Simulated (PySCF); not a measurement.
Compound: [RuCp(CO)2(H2O)]+, C7H7O3Ru (charge +1 and singlet state).
Bonds: Ru1–C2, Ru1–C3, Ru1–C4, Ru1–C5, Ru1–C6, Ru1–C12, Ru1–C14, Ru1–O16, C2–C3, C2–C6, C3–C4, C4–C5, C5–C6, C12–O13, C14–O15. Hydrogens: H7 on C2; H8 on C3; H9 on C4; H10 on C5; H11 on C6; H17, H18 on O16.

Method: PySCF, PBE0-D3(BJ)/def2-SVP geometry optimisation, gas phase, def2 core potentials past Kr; density fitting, grid level 1; the optimiser is geomeTRIC in internal coordinates, started from a GFN2-xTB structure with every atom displaced at random (about 0.03 Å).

Step 0: E = -16065.8527 eV
```
atom  x, y, z in Å  |  force x, y, z in eV/Å
Ru1     0.1922    0.0594   -0.5120   -2.802   1.907   0.292
C2     -1.1561   -0.1473    1.2817    1.604   0.852   0.440
C3     -0.5832    1.1115    1.3750    4.795  -0.854   0.255
C4      1.0018    0.9193    1.3793   -6.050  -2.535  -0.903
C5      1.1233   -0.5282    1.3651    1.696   1.651   1.028
C6     -0.1221   -1.1306    1.2787   -0.583  -2.034   0.516
H7     -2.1715   -0.3359    1.3742   -2.238  -0.507  -0.211
H8     -0.9695    2.0844    1.5465   -0.951   0.964  -0.256
H9      1.6400    1.6850    1.6744    1.658   1.389   0.106
H10     2.0815   -0.9931    1.5842    0.055  -0.444  -0.411
H11    -0.3150   -2.2183    1.3954    0.201   0.623  -0.402
C12     1.6520   -0.2061   -1.5741   -7.136   1.236   5.350
O13     2.4989   -0.3906   -2.2021    8.647  -1.737  -6.277
C14    -0.3133    1.6444   -1.5612    1.649  -4.543   2.585
O15    -0.5235    2.5529   -2.1448   -1.084   3.895  -2.323
O16    -1.2518   -1.2321   -1.7031    0.489  -0.644  -0.855
H17    -0.8560   -1.9758   -2.2271   -0.536   0.910   0.655
H18    -1.9840   -0.8818   -2.2524    0.587  -0.128   0.413
```

Step 1: E = -16067.0913 eV
```
atom  x, y, z in Å  |  force x, y, z in eV/Å
Ru1     0.1553    0.0610   -0.5000   -1.104   0.653  -0.540
C2     -1.1615   -0.1407    1.3284   -0.373  -0.283   0.104
C3     -0.5455    1.1110    1.3823    1.630  -0.031   0.234
C4      0.9007    0.8857    1.3499   -0.880   0.517   0.451
C5      1.1224   -0.5304    1.3821    0.307   0.277   0.469
C6     -0.1357   -1.1588    1.3093   -0.061  -0.267   0.438
H7     -2.2354   -0.3290    1.3994    0.063  -0.011  -0.280
H8     -0.9481    2.1188    1.5074   -0.391  -0.197  -0.297
H9      1.5868    1.6988    1.5893    0.343  -0.198  -0.402
H10     2.0965   -0.9984    1.5378   -0.082  -0.120  -0.289
H11    -0.3182   -2.2302    1.3803    0.001  -0.050  -0.209
C12     1.6721   -0.2405   -1.6065   -1.509   0.195   1.226
O13     2.5722   -0.4256   -2.2527    1.427  -0.232  -0.960
C14    -0.3153    1.6120   -1.5225    0.731  -1.115   0.488
O15    -0.5537    2.5546   -2.0927   -0.348   0.913  -0.448
O16    -1.2099   -1.2054   -1.6844    0.244  -0.133  -0.044
H17    -0.8183   -1.9221   -2.2006   -0.014  -0.039   0.019
H18    -1.9207   -0.8436   -2.2291    0.016   0.121   0.038
```

Step 2: E = -16067.2484 eV
```
atom  x, y, z in Å  |  force x, y, z in eV/Å
Ru1     0.1291    0.0666   -0.4886   -0.679   0.109  -0.388
C2     -1.1705   -0.1518    1.3390    0.123  -0.156   0.010
C3     -0.5185    1.0962    1.3804   -0.284   0.464   0.206
C4      0.8924    0.8965    1.3413    0.361   0.073   0.500
C5      1.1155   -0.5205    1.3975    0.112  -0.178   0.186
C6     -0.1419   -1.1707    1.3355    0.138   0.200   0.294
H7     -2.2495   -0.3370    1.3681    0.188   0.096  -0.139
H8     -0.9547    2.0953    1.4559   -0.271  -0.166  -0.182
H9      1.6172    1.7011    1.5008    0.054  -0.259  -0.244
H10     2.0902   -0.9978    1.4996   -0.007  -0.083  -0.167
H11    -0.3163   -2.2445    1.3727    0.034  -0.057  -0.105
C12     1.6532   -0.2403   -1.5763    0.099  -0.091   0.032
O13     2.5807   -0.4166   -2.2123   -0.122   0.057   0.144
C14    -0.3056    1.6010   -1.5047    0.163   0.116  -0.116
O15    -0.5600    2.5598   -2.0605   -0.016  -0.016   0.042
O16    -1.2008   -1.1957   -1.6710    0.117  -0.086   0.011
H17    -0.8122   -1.9093   -2.1897    0.020  -0.103  -0.063
H18    -1.9047   -0.8153   -2.2101   -0.028   0.082  -0.022
```

**Question.** Estimate the geometry and energy of step 3. (The exact step hangs on the optimiser's Hessian estimate; all steps are aligned on step 2, rigid shifts and turns removed.)

**Answer.** E = -16067.3141 eV, largest force 0.915 eV/Å
```
atom  x, y, z in Å  |  force x, y, z in eV/Å
Ru1     0.1046    0.0718   -0.4798   -0.241  -0.013  -0.162
C2     -1.1598   -0.1518    1.3488    0.021  -0.089   0.064
C3     -0.5246    1.1094    1.3887   -0.058  -0.048   0.045
C4      0.8927    0.8966    1.3534    0.351   0.061   0.215
C5      1.1260   -0.5238    1.4081   -0.300   0.012   0.024
C6     -0.1333   -1.1714    1.3626    0.150   0.216   0.066
H7     -2.2358   -0.3372    1.3414    0.070   0.045  -0.025
H8     -1.0095    2.0877    1.4106   -0.041  -0.082  -0.036
H9      1.6519    1.6765    1.4430   -0.041  -0.088  -0.083
H10     2.0984   -1.0146    1.4517    0.015   0.016  -0.037
H11    -0.3020   -2.2475    1.3720   -0.007  -0.017  -0.033
C12     1.6379   -0.2425   -1.5437    0.733  -0.156  -0.483
O13     2.5887   -0.4111   -2.1582   -0.729   0.133   0.536
C14    -0.3027    1.6043   -1.5026   -0.115   0.527  -0.243
O15    -0.5615    2.5723   -2.0494    0.160  -0.429   0.223
O16    -1.2041   -1.1958   -1.6699    0.043  -0.070  -0.006
H17    -0.8196   -1.9084   -2.1955   -0.006  -0.028  -0.037
H18    -1.9034   -0.7976   -2.2033   -0.004   0.011  -0.026
```

The energy changes by -0.0657 eV. The first-order estimate −F·Δx gives -0.1155 eV and the mean of the old and new forces, exact on a quadratic surface, -0.0660 eV. The step makes an angle of 57° with the force vector and moves no atom by more than 0.072 Å.

The cost below is that of the whole optimisation. On Arm Neoverse V2, one thread, shared host with 32 logical CPUs at a one-minute load of 25, this took 5.9 min wall and 1.2 GiB of memory at its peak.
